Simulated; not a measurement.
All-electron atom: Mg in [He] 2s1 2p6 3s2 4f1 (not the ground configuration). Method: non-relativistic Kohn-Sham, RPBE, spin-unpolarised, spherical densities, point nucleus; computed with a radial shooting solver on a logarithmic mesh with Libxc functionals.

Radial electron density D(r) = 4 pi r^2 rho(r):

```
   r/bohr * D(r) (the largest magnitude, 13.1, reaches the edge; | marks zero)
  0.01871 |            *
  0.02178 |               *
  0.02536 |                   *
  0.02929 |                       *
  0.03409 |                            *
  0.03969 |                                 *
  0.04584 |                                       *
  0.05336 |                                            *
  0.06212 |                                                 *
  0.07232 |                                                    *
  0.08352 |                                                      *
  0.09723 |                                                      *
   0.1132 |                                                   *
   0.1307 |                                               *
   0.1522 |                                          *
   0.1772 |                                     *
   0.2062 |                                 *
   0.2382 |                               *
   0.2773 |                                *
   0.3228 |                                   *
   0.3728 |                                       *
    0.434 |                                         *
   0.5053 |                                          *
   0.5882 |                                       *
   0.6793 |                                 *
   0.7908 |                          *
   0.9206 |                  *
    1.063 |           *
    1.238 |       *
    1.441 |    *
    1.678 |   *
    1.937 |   *
    2.255 |   *
    2.626 |  *
    3.032 |  *
     3.53 |*
     4.11 |*
    4.784 *
    5.525 *
    6.432 *
    7.488 *
    8.648 *
    10.07 *
    11.72 *
    13.64 *
    15.76 *
    18.34 *
    21.36 *
    24.66 *
    28.71 *
    33.43 *
    38.91 *
```

D(r) has 3 maxima, at r = 0.0883, 0.478, 16.4 bohr, and minima at 0.244, 7.02 bohr, inside which lie 2.24, 11.01 electrons.

Time and hardware: the run behind this took 0.15 s of wall time on one thread (processor not recorded).
